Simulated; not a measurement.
nido-2,3-C2B4H8 (C₂H₈B₄), relaxed as a singlet with RKS r2SCAN-D4/def2-SVP, starting from the GFN2-xTB geometry. Force threshold 0.02 eV/Å.

Start:

```xyz
14

C    -1.399    0.078   -0.038
B    -0.652   -0.188    1.250
B     0.871    0.585   -0.961
B     1.092    0.057    0.771
B     0.078   -0.883   -0.254
C    -0.626    0.471   -1.163
H    -2.429   -0.215   -0.213
H    -1.111   -0.714    2.193
H     1.655    0.691   -1.826
H     2.072   -0.244    1.341
H     0.050   -1.979   -0.657
H    -1.106    0.457   -2.135
H     0.241    0.681    1.590
H     1.264    1.202    0.103
```

Estimate the energy that the relaxation releases and the steps that it takes.

4.0 kcal/mol, in 5 steps; 8.5 s on 4 threads of Arm Neoverse V1 on a shared host. No frequencies were taken in this run, so the end may be a saddle point.

Does the start keep its bonding and symmetry?

By distances, no bond broke or formed. The bond that changes most is B3–H14, from 1.29 to 1.33 Å (atoms count from 1). Point group Cs at the start, Cs at the end, both within 0.05 Å.

Predict the relaxed structure.


```xyz
14

C    -1.423    0.113   -0.040
B    -0.643   -0.196    1.236
B     0.864    0.569   -0.953
B     1.063    0.053    0.750
B     0.007   -0.852   -0.293
C    -0.647    0.507   -1.168
H    -2.446   -0.245   -0.198
H    -1.015   -0.759    2.226
H     1.736    0.639   -1.772
H     2.063   -0.257    1.330
H     0.056   -1.990   -0.657
H    -1.092    0.443   -2.167
H     0.242    0.735    1.575
H     1.235    1.240    0.132
```
Bond lengths: 5 × B–B 1.74 to 1.79 Å; 4 × B–C 1.53 to 1.74 Å; 1 × C–C 1.43 Å; 8 × B–H 1.20 to 1.35 Å; 2 × C–H 1.10 Å.
